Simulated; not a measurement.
Born–Oppenheimer molecular dynamics of CH$_{5}$Ga (7 atoms, charge 0, multiplicity 1). It starts at the highest image of a converged band. Of that band: Neighbouring images differ by up to 2.0 eV, so the band resolves the path poorly. A vibrational analysis at the climbing image gives one clearly imaginary mode, 1282i cm⁻¹: a first-order saddle point.

These are results of RKS B3LYP-D4/def2-SVP, not measurements.

| Property | Result |
| --- | --- |
| ensemble | NVE (velocity Verlet) |
| time step | 0.5 fs |
| steps asked | 200 |
| starting velocities drawn for | 300 K |
| seed | 8680 |

First frame:

```xyz
7
Properties=species:S:1:pos:R:3
Ga 0.461 0.012 0.962
H 1.431 -0.537 -0.495
C -0.778 0.444 -0.391
H 0.466 -0.577 -0.757
H 0.667 -0.954 2.171
H -0.383 1.043 -1.224
H -1.863 0.569 -0.265
```

(1) What does the run give?

(2) What happens to the structure?

(3) How do temperature and energy run in time?

Answers

(1) All steps were run.

```json
{
  "steps done": "200",
  "time covered": "100 fs",
  "mean temperature over the second half": "2937 K",
  "spread of the potential energy over the second half": "77.1 meV per atom",
  "mean potential energy of the second half above the start": "-243.8 meV per atom"
}
```

The conserved energy stayed within 2.3 meV per atom of its start (net change -0.077 meV per atom), so the integration is sound. The system heated up, since it started high on the potential surface and ran downhill. A run of 0.1 ps of so small a system gives no equilibrium averages. The orbitals stay closed-shell, which can raise the energy where a bond breaks towards radicals; this wasn't checked here.

(2) The step under study would form H2–H4 and break Ga1–H2, C3–H4. These pairs go: H2–H4 1.00 → 4.21 Å, Ga1–H2 1.83 → 1.77 Å, C3–H4 1.65 → 1.01 Å. In the last frame they stand as before the step (other bonds may differ from the relaxed reactants and products). These pairs come and go: their bonding changes 13 times, last at 83 of 100 fs, so the outcome isn't settled. Also parted: Ga1–H4 1.82 → 2.84 Å. It ends as one piece, CH5Ga. Pairs count as bonded within 1.25 times the sum of covalent radii (0.12 Å more for H–H). The details hang on the random start.

(3) 
| time (fs) | T (K) | potential energy less start (eV) | conserved less start (meV/atom) |
| --- | --- | --- | --- |
| 0.0 | 300 | 0.000 | 0.00 |
| 5.0 | 234 | 0.044 | 0.09 |
| 10.0 | 1439 | -0.734 | 0.22 |
| 15.0 | 3519 | -2.089 | -1.30 |
| 20.0 | 2643 | -1.513 | 0.22 |
| 25.0 | 4018 | -2.415 | -1.69 |
| 30.0 | 2611 | -1.493 | 0.11 |
| 35.0 | 3100 | -1.815 | -0.74 |
| 40.0 | 2269 | -1.281 | -1.21 |
| 45.0 | 837 | -0.344 | 0.40 |
| 50.0 | 2532 | -1.436 | 0.99 |
| 55.0 | 2414 | -1.364 | 0.44 |
| 60.0 | 4185 | -2.520 | -1.38 |
| 65.0 | 2914 | -1.690 | -0.14 |
| 70.0 | 2695 | -1.549 | -0.11 |
| 75.0 | 2266 | -1.269 | 0.15 |
| 80.0 | 1139 | -0.541 | 0.12 |
| 85.0 | 3138 | -1.841 | -1.01 |
| 90.0 | 4054 | -2.433 | -0.99 |
| 95.0 | 4007 | -2.398 | -0.30 |
| 100.0 | 2518 | -1.434 | -0.08 |

Run time: 12 min on 1 thread of Arm Neoverse N1 (shared host), peak memory 0.24 GiB.
